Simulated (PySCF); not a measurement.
Intended: H₄MgO₂Si (SMILES [OH][Mg][O][SiH3]), singlet, at a GFN2-xTB geometry (such geometries of metal compounds can be far from the true shape), PBE0/6-31G, IEF-PCM(water) (PySCF).

PySCF was given this input:
```python
from pyscf import gto, scf, dft, solvent

mol = gto.M(
    atom='''
Mg    1.167154   -0.275936    0.814698
O     1.044849    1.003204    1.979790
H     0.328616    1.632562    1.939959
O     0.029484   -0.533182   -0.505731
Si   -1.284118   -0.138577   -1.338591
H    -2.479518   -0.200832   -0.476606
H    -1.320095   -1.160763   -2.394592
H    -1.151869    1.220168   -1.897336
''',
    basis='6-31g',
    charge=0,
    spin=0,
    verbose=4,
)

mf = dft.RKS(mol)
mf.xc = 'pbe0'
mf.PCM()
mf.kernel()
```

The log (banner, timings and long lists left out):

```
PySCF version 2.14.0

[INPUT] verbose = 4
[INPUT] num. atoms = 8
[INPUT] num. electrons = 46
[INPUT] charge = 0
[INPUT] spin (= nelec alpha-beta = 2S) = 0
[INPUT] symmetry False subgroup None
[INPUT] Mole.unit = angstrom
[INPUT] Symbol           X                Y                Z      unit          X                Y                Z       unit  Magmom
[INPUT]  1 Mg     1.167154000000  -0.275936000000   0.814698000000 AA    2.205601405191  -0.521443467908   1.539556094231 Bohr   0.0
[INPUT]  2 O      1.044849000000   1.003204000000   1.979790000000 AA    1.974478451526   1.895780807068   3.741260884153 Bohr   0.0
[INPUT]  3 H      0.328616000000   1.632562000000   1.939959000000 AA    0.620994240150   3.085095061372   3.665991202885 Bohr   0.0
[INPUT]  4 O      0.029484000000  -0.533182000000  -0.505731000000 AA    0.055716685057  -1.007567954548  -0.955693082702 Bohr   0.0
[INPUT]  5 Si    -1.284118000000  -0.138577000000  -1.338591000000 AA   -2.426631331624  -0.261872577164  -2.529570382808 Bohr   0.0
[INPUT]  6 H     -2.479518000000  -0.200832000000  -0.476606000000 AA   -4.685609940929  -0.379517477049  -0.900654809324 Bohr   0.0
[INPUT]  7 H     -1.320095000000  -1.160763000000  -2.394592000000 AA   -2.494618008408  -2.193524165529  -4.525123060074 Bohr   0.0
[INPUT]  8 H     -1.151869000000   1.220168000000  -1.897336000000 AA   -2.176716941377   2.305783345958  -3.585445406278 Bohr   0.0

nuclear repulsion = 186.218947168186
number of shells = 32
number of NR pGTOs = 152
number of NR cGTOs = 52
basis = 6-31g
ecp = {}

******** <class 'pyscf.dft.rks.RKS'> ********
method = RKS
initial guess = minao
damping factor = 0
level_shift factor = 0
DIIS = <class 'pyscf.scf.diis.CDIIS'>
diis_start_cycle = 1
diis_space = 8
diis_damp = 0
SCF conv_tol = 1e-09
SCF conv_tol_grad = None
SCF max_cycles = 50
direct_scf = True
direct_scf_tol = 1e-13
XC library pyscf.dft.libxc version 7.1.2
    S. Lehtola, C. Steigemann, M. J. T. Oliveira, and M. A. L. Marques,  SoftwareX 7, 1–5 (2018)
XC functionals = pbe0
    C. Adamo and V. Barone,  J. Chem. Phys. 110, 6158 (1999)
    M. Ernzerhof and G. E. Scuseria,  J. Chem. Phys. 110, 5029 (1999)
radial grids:
    Treutler-Ahlrichs [JCP 102, 346 (1995); DOI:10.1063/1.469408] (M4) radial grids

becke partition: Becke, JCP 88, 2547 (1988); DOI:10.1063/1.454033
pruning grids: <function nwchem_prune>
grids dens level: 3
symmetrized grids: False
atomic radii adjust function: <function treutler_atomic_radii_adjust>
small_rho_cutoff = 0
Set gradient conv threshold to 3.16228e-05
Initial guess from minao.
tot grids = 105160
init E= -642.119268264711
  HOMO = -0.354607259472247  LUMO = -0.12534217448392  gap/eV = 6.23862
cycle= 1 E= -641.678110225821  delta_E= 0.441  |g|= 1.23  |ddm|= 2.55
  HOMO = -0.0445188464307387  LUMO = -0.0309180412876451  gap/eV = 0.37010
cycle= 2 E= -640.277521528661  delta_E=  1.4  |g|= 2.66  |ddm|= 3.31
  HOMO = -0.284421287777952  LUMO = -0.0768775010721152  gap/eV = 5.64755
cycle= 3 E= -641.973824301733  delta_E= -1.7  |g|= 0.139  |ddm|= 2.73
  HOMO = -0.256383010941234  LUMO = -0.0761888391459438  gap/eV = 4.90333
cycle= 4 E= -641.979591770625  delta_E= -0.00577  |g|= 0.0355  |ddm|= 0.217
  HOMO = -0.259446191131389  LUMO = -0.0756215751777267  gap/eV = 5.00212
cycle= 5 E= -641.979808464368  delta_E= -0.000217  |g|= 0.0242  |ddm|= 0.0502
  HOMO = -0.260975071991675  LUMO = -0.0756640866731202  gap/eV = 5.04257
cycle= 6 E= -641.979920085302  delta_E= -0.000112  |g|= 0.00523  |ddm|= 0.0211
  HOMO = -0.261126400951841  LUMO = -0.0756503377943982  gap/eV = 5.04706
cycle= 7 E= -641.979927457588  delta_E= -7.37e-06  |g|= 0.000627  |ddm|= 0.00665
  HOMO = -0.261253891277441  LUMO = -0.0756686762886967  gap/eV = 5.05003
cycle= 8 E= -641.979927660971  delta_E= -2.03e-07  |g|= 6.3e-05  |ddm|= 0.00133
  HOMO = -0.261254050401576  LUMO = -0.0756656448556006  gap/eV = 5.05012
cycle= 9 E= -641.979927667297  delta_E= -6.33e-09  |g|= 1.68e-05  |ddm|= 0.00031
  HOMO = -0.261254200695435  LUMO = -0.0756670417365699  gap/eV = 5.05008
cycle= 10 E= -641.979927667429  delta_E= -1.32e-10  |g|= 4.45e-06  |ddm|= 3.99e-05
  HOMO = -0.261252821689155  LUMO = -0.0756669261607532  gap/eV = 5.05005
Extra cycle  E= -641.979927667436  delta_E= -7.28e-12  |g|= 4.36e-06  |ddm|= 1.41e-05
converged SCF energy = -641.979927667436
```

Problem. Diagnose this run.

Solution. mf.PCM() returns a new object, which wasn't kept. The run ends without an error, but with the wrong result: -641.97993 Eh against -642.01441 Eh for the correct input (21.64 kcal/mol). Mend: mf = mf.PCM().
```diff
 mf.xc = 'pbe0'
-mf.PCM()
+mf = mf.PCM()
+mf.with_solvent.method = 'IEF-PCM'
+mf.with_solvent.eps = 78.3553
 mf.kernel()
```
